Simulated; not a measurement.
All-electron atom: Ti3+ in [Ar] 3d1.

Method: Dirac Kohn-Sham, BLYP, spin-unpolarised, spherical densities, point nucleus; open shells are shared between the two j in proportion to 2j + 1; computed with a radial shooting solver on a logarithmic mesh with Libxc functionals.

Energy parts (eV):
| part | energy |
|---|---|
| total | -23186.266 |
| kinetic | 23415.162 |
| electron-nucleus | -54521.477 |
| Hartree | 9045.882 |
| exchange-correlation | -1125.832 |

Orbitals (lengths in bohr, moments of r in powers of bohr; r(max) is where P^2 peaks; r(90%) holds 90 % of the orbital's charge):
orbital,occ.,eigenvalue (eV),r(90%),r(max),<r^2>,<1/r>
1s1/2,2,-4903.612,0.124,0.04554,0.006512,21.80
2s1/2,2,-570.8574,0.505,0.2690,0.1249,4.557
2p1/2,2,-482.2033,0.474,0.2180,0.1025,4.492
2p3/2,4,-476.4252,0.478,0.2201,0.1043,4.435
3s1/2,2,-94.8141,1.48,0.8639,1.133,1.420
3p1/2,2,-71.2331,1.61,0.8877,1.297,1.304
3p3/2,4,-70.5369,1.62,0.8939,1.315,1.292
3d3/2,0.4,-34.7128,2.11,0.9202,1.996,1.012
3d5/2,0.6,-34.6496,2.11,0.9220,2.004,1.009

The highest occupied level is 3d5/2 at -34.650 eV. For comparison, the ionisation energy in NIST's Atomic Spectra Database is 43.267 eV (measured). In exact Kohn-Sham theory the highest level is minus the ionisation energy, but local and semilocal functionals leave it too shallow, through self-interaction and a potential that decays too fast; potentials with the right tail come closer. Summed over all electrons, <r^2> = 13.01 bohr^2, which gives a Langevin (diamagnetic) susceptibility term of -10.3 x 10^-6 cm^3/mol.

Beside tabulated values, note that spin-unpolarised runs miss the spin-polarisation part of the exchange energy of open shells.

The calculation behind this took 0.07 s on one thread (processor not recorded).
